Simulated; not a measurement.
Reactions of CH5AlOS (`C[O][AlH][SH]`).

Computed with an electronic-structure code on PBE0-D4/def2-TZVP structures; ΔE is electronic, products minus reactants. CBS: MP2 limit from def2 TZ/QZ plus the TZ coupled-cluster correction, frozen cores. This one scheme is used for every species. DFT in def2-TZVPP. B3LYP here is the variant with VWN-RPA as its local correlation; programs differ in this. def2 core potentials past Kr. For Ge, In, Se, Sn, Ti outer-core shells are correlated without core-valence functions, which leaves a few kJ/mol of doubt a bond. Scalar relativity is left out up to krypton. Each species was taken in one conformer, which may not be the lowest. Close contacts that the SMILES don't draw, and that count in the energies: H···Al 1.94 Å in `CB[Se][AlH][SH]`.

```tsv
reaction	CCSD(T)/CBS(def2) (eV)
`C[O][AlH][SH]` + `CB(N)[SiH3]` → `C[O][AlH][NH2]` + `CB([SiH3])S`	?
`C[O][AlH][SH]` + H₂ → `[AlH2][SH]` + CH₃OH	1.21
`C[O][AlH][SH]` + `CC(C)[O][Sn][Cl]` → `C[O][AlH][Cl]` + `CC(C)[O][Sn][SH]`	-0.14
`C[O][AlH][SH]` + `C[O][GeH]([OH])[F]` → `C[O][GeH]([F])[O]C` + `[OH][AlH][SH]`	?
`C[O][AlH][SH]` + `BS` → `C[O][AlH][BH]S` + H₂S	1.44
`C[O][AlH][SH]` + `[OH][Ti]([F])([F])[SeH]` → `C[O][AlH][SeH]` + `[OH][Ti]([F])([F])[SH]`	?
`C[O][AlH][SH]` + `CN(C)[SiH3]` → `C[O][AlH2]` + `CN(C)[SiH2]S`	0.47
`C[O][AlH][SH]` + `CB[Se]CF` → `CB[Se][AlH][SH]` + `COCF`	0.01
`C[O][AlH][SH]` + `C[CH](C)[In]([NH2])[NH2]` → `C[CH](C)[AlH][SH]` + `C[O][In]([NH2])[NH2]`	1.07
`C[O][AlH][SH]` + `SBBCl` → `C[O][AlH][BH]S` + `SBCl`	0.45
```

Q: Fill in the missing values. (Best estimate.)

A: the program gave: `C[O][AlH][SH]` + `CB(N)[SiH3]` → `C[O][AlH][NH2]` + `CB([SiH3])S`: +0.67 eV; `C[O][AlH][SH]` + `C[O][GeH]([OH])[F]` → `C[O][GeH]([F])[O]C` + `[OH][AlH][SH]`: -0.02 eV; `C[O][AlH][SH]` + `[OH][Ti]([F])([F])[SeH]` → `C[O][AlH][SeH]` + `[OH][Ti]([F])([F])[SH]`: 0.00 eV.

Largest T1 diagnostic: 0.024, for `[OH][Ti]([F])([F])[SH]`.

Wall times of runs on species here (2 to 17 atoms): PBE0-D4/def2-TZVPP single point (30 runs), 0.05 to 16 s each on 2 to 4 threads, plus one NVIDIA H100 GPU for 4 of the runs; PBE0-D4/def2-TZVP vibrational analysis (17 runs), 0.15 s to 4.6 min each on 2 to 4 threads. They ran on various AMD EPYC, Arm Neoverse and Intel Xeon processors (where recorded). Some hosts and some GPUs were shared, so the times are rough. The program was a development build.
